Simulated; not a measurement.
input.yaml

```yaml
crystal:
  periodic: [false, false, false]
  atoms:
    - { symbol: Si, position_ang: [0.0227, 1.1205, 0.2779] }
    - { symbol: O, position_ang: [1.2774, 0.4507, -1.219] }
    - { symbol: O, position_ang: [-0.635, -0.3279, 0.6111] }
    - { symbol: Si, position_ang: [-1.179, -1.8456, 0.435] }
    - { symbol: H, position_ang: [-1.0288, 1.8119, -0.4258] }
    - { symbol: H, position_ang: [0.7907, 1.3279, 1.4857] }
    - { symbol: H, position_ang: [1.5561, 1.6858, -1.1068] }
    - { symbol: F, position_ang: [1.1776, 2.6004, -0.4234] }
    - { symbol: H, position_ang: [1.9748, -0.0899, -0.8561] }
    - { symbol: H, position_ang: [-2.141, -2.0092, 1.5239] }
    - { symbol: H, position_ang: [-0.0221, -2.7332, 0.5804] }
    - { symbol: H, position_ang: [-1.7935, -1.9914, -0.883] }
basis:
  gaussian: { orbitals: def2-SVP }
hamiltonian:
  xc: hf
relax:
  f_tol: 0.15
  max_steps: 25
  restrain:
    - { distance: [0, 7], at: 1.68, k: 30.0 }
    - { distance: [6, 1], at: 0.97, k: 30.0 }
    - { distance: [0, 1], at: 3.07, k: 30.0 }
    - { distance: [6, 7], at: 2.18, k: 30.0 }
```

Command:

```bash
$ dft run input.yaml --threads 2 --pin off --max-ram 3072MiB --backend cpu --events-out ev --progress --plain --runs-dir out
```

Hardware: 2 threads of Arm Neoverse V1, with other jobs on the host.

Task: Roughly how long does this run take, and how much memory?

Result: 39 s, with a peak of 0.23 GiB, for 25 ionic steps.
